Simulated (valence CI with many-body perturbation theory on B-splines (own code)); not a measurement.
**Forbidden lines of Es94+**

Level of theory: valence CI with perturbative core correlation (CI+MBPT): three valence electrons over a frozen Dirac-Fock core [He], a basis of 11 s, 11 p, 9 d, 7 f, 5 g, 2 h, 1 i functions for each j, with the one-electron correlation potential Σ1, the two-electron term Σ2, the three-electron term Σ3, Breit, model QED; selected CI, second order for the rest (own B-spline code, finite nucleus).

The last digits are not significant, and no measured levels were compared; by estimate large intervals hold to a few tenths of a per cent, small ones and those within an open d or f shell to about a per cent.

Lines 1 to 50 of 56 in falling wavelength, among levels below 30509 eV, chosen from the decays that carry over 1 % of a level's rate. Wavelengths and rates use the calculated energies. Electric multipoles are in the length gauge, E1 and E2 with the static RPA response of the core. Weak lines are less certain than strong ones. Lines between different terms over intervals too small for the method are left out, as are lines whose strength nearly cancels. The highest levels of a list are the least certain.

Levels are named by their leading jj configuration (3d3/2^4 stands for four electrons in 3d with j = 3/2), which in mixed levels can hold well under half, so a name can repeat and another be missing. Letters in brackets count levels of one name in rising energy.

```tsv
λ vac (Å)	Upper	Lower	Type	A (s⁻¹)	Branch %
2.151	(2s 2p1/2 2p3/2) J=3/2 [a]	(2s 2p1/2^2) J=1/2	M1	9.55e+11	26.6
2.136	(2s 2p1/2 2p3/2) J=5/2	(2s 2p1/2^2) J=1/2	E2	2.15e+10	52.0
2.112	(2s 2p3/2 3p3/2) J=7/2	(2s 2p1/2 3p3/2) J=5/2	M1	8.53e+11	1.6
2.111	(2s 2p3/2 3d5/2) J=9/2	(2s 2p1/2 3d5/2) J=7/2	M1	8.57e+11	26.5
2.109	(2s 2p3/2^2) J=5/2	(2s 2p1/2 2p3/2) J=5/2	M1	7.96e+11	1.2
2.101	(2s^2 2p3/2) J=3/2	(2s^2 2p1/2) J=1/2	M1	8.39e+11	38.6
2.101	(2s^2 2p3/2) J=3/2	(2s^2 2p1/2) J=1/2	E2	2.82e+10	1.3
1.978	(2s 2p1/2 2p3/2) J=5/2	(2s^2 2p1/2) J=1/2	M2	4.42e+09	10.7
0.7724	(2s 2p1/2 3p1/2) J=1/2 [a]	(2s 2p1/2 2p3/2) J=3/2 [a]	E2	1.29e+13	1.6
0.7704	(2s 2p3/2 3p1/2) J=3/2 [a]	(2s 2p3/2^2) J=5/2	E2	7.85e+12	1.0
0.7703	(2s^2 3p1/2) J=1/2	(2s^2 2p3/2) J=3/2	E2	1.65e+13	30.9
0.7703	(2s^2 3p1/2) J=1/2	(2s^2 2p3/2) J=3/2	M1	1.40e+12	2.6
0.7031	(2s 2p3/2 3p3/2) J=7/2	(2s 2p3/2^2) J=3/2	E2	6.76e+11	1.2
0.7007	(2s 2p1/2 3p3/2) J=5/2	(2s 2p1/2 2p3/2) J=3/2 [b]	E2	2.32e+12	2.6
0.6964	(2s 2p3/2 3p3/2) J=7/2	(2s 2p3/2^2) J=5/2	E2	6.49e+12	12.0
0.6960	(2s 2p1/2 3p3/2) J=5/2	(2s 2p1/2 2p3/2) J=5/2	E2	5.05e+12	5.6
0.6958	(2s 2p1/2 3p3/2) J=3/2 [a]	(2s 2p1/2 2p3/2) J=3/2 [a]	E2	6.67e+12	1.5
0.6957	(2s 2p3/2 3p3/2) J=1/2 [b]	(2s 2p3/2^2) J=3/2	E2	1.13e+13	3.6
0.6950	(2s^2 3p3/2) J=3/2	(2s^2 2p3/2) J=3/2	E2	9.13e+12	12.0
0.6944	(2s 2p1/2 3p3/2) J=5/2	(2s 2p1/2 2p3/2) J=3/2 [a]	E2	9.60e+11	1.1
0.6892	(2s 2p3/2 3p3/2) J=1/2 [b]	(2s 2p3/2^2) J=5/2	E2	3.40e+12	1.1
0.6781	(2s 2p3/2 3d5/2) J=9/2	(2s 2p3/2^2) J=5/2	M2	9.32e+11	28.8
0.6781	(2s 2p3/2 3d5/2) J=9/2	(2s 2p3/2^2) J=5/2	E3	6.09e+10	1.9
0.5250	(2s 2p1/2 3p3/2) J=5/2	(2s 2p1/2^2) J=1/2	E2	8.84e+12	9.8
0.5235	(2s 2p3/2 3p3/2) J=7/2	(2s 2p1/2 2p3/2) J=5/2	E2	4.49e+12	8.3
0.5235	(2s 2p3/2 3p3/2) J=7/2	(2s 2p1/2 2p3/2) J=5/2	M1	7.62e+11	1.4
0.5226	(2s 2p3/2 3p3/2) J=7/2	(2s 2p1/2 2p3/2) J=3/2 [a]	E2	7.62e+12	14.1
0.5223	(2s^2 3p3/2) J=3/2	(2s^2 2p1/2) J=1/2	E2	1.18e+13	15.5
0.5220	(2s 2p3/2 3p3/2) J=1/2 [b]	(2s 2p1/2 2p3/2) J=3/2 [b]	E2	1.06e+13	3.4
0.5145	(2p1/2 2p3/2 3d3/2) J=5/2	(2s 2p1/2 2p3/2) J=1/2	E2	2.47e+13	2.6
0.5142	(2s 2p1/2 3d3/2) J=3/2 [a]	(2s^2 2p1/2) J=1/2	E2	1.93e+13	1.1
0.5142	(2p1/2 2p3/2 3d3/2) J=7/2	(2s 2p1/2 2p3/2) J=3/2 [b]	E2	3.58e+13	9.2
0.5138	(2s 2p1/2 4p3/2) J=5/2	(2s 2p1/2 2p3/2) J=5/2	E2	2.92e+12	1.5
0.5134	(2s 2p1/2 3d3/2) J=5/2	(2s^2 2p1/2) J=1/2	E2	5.99e+13	6.0
0.5132	(2s^2 4p3/2) J=3/2	(2s^2 2p3/2) J=3/2	E2	4.12e+12	1.9
0.5131	(2s 2p3/2 3d5/2) J=9/2	(2s 2p1/2 2p3/2) J=5/2	M2	5.84e+11	18.1
0.5131	(2s 2p3/2 3d5/2) J=9/2	(2s 2p1/2 2p3/2) J=5/2	E3	8.13e+10	2.5
0.5131	(2p1/2^2 3d3/2) J=3/2	(2s 2p1/2^2) J=1/2	E2	8.09e+13	7.7
0.5122	(2s 2p3/2 3d5/2) J=9/2	(2s 2p1/2 2p3/2) J=3/2 [a]	E3	1.72e+11	5.3
0.5119	(2p1/2 2p3/2 3d3/2) J=5/2	(2s 2p1/2 2p3/2) J=5/2	E2	1.77e+13	1.9
0.5116	(2p1/2 2p3/2 3d3/2) J=7/2	(2s 2p1/2 2p3/2) J=5/2	E2	3.69e+13	9.4
0.5110	(2p1/2 2p3/2 3d3/2) J=5/2	(2s 2p1/2 2p3/2) J=3/2 [a]	E2	3.85e+13	4.1
0.5109	(2p1/2 2p3/2 3d3/2) J=3/2	(2s 2p1/2 2p3/2) J=3/2 [a]	E2	5.87e+13	2.5
0.5107	(2p1/2 2p3/2 3d3/2) J=7/2	(2s 2p1/2 2p3/2) J=3/2 [a]	E2	7.24e+12	1.9
0.5106	(2p1/2 2p3/2 3d3/2) J=1/2	(2s 2p1/2 2p3/2) J=3/2 [a]	E2	7.26e+13	4.7
0.5070	(2s^2 4f7/2) J=7/2	(2s^2 2p3/2) J=3/2	E2	5.09e+13	4.7
0.5049	(2p1/2^2 3p3/2) J=3/2	(2s^2 2p1/2) J=1/2	E2	4.24e+13	1.7
0.5045	(2s 2p1/2 3d5/2) J=5/2 [b]	(2s^2 2p1/2) J=1/2	E2	8.46e+13	1.6
0.5044	(2p1/2^2 3d5/2) J=5/2	(2s 2p1/2^2) J=1/2	E2	8.13e+13	1.5
0.5042	(2s 2p3/2 3d5/2) J=3/2	(2s^2 2p3/2) J=3/2	E2	9.47e+13	2.1
```

The calculation behind this took 2.3 min of wall time on one thread of Arm Neoverse V2. The host was shared, so the time is rough.
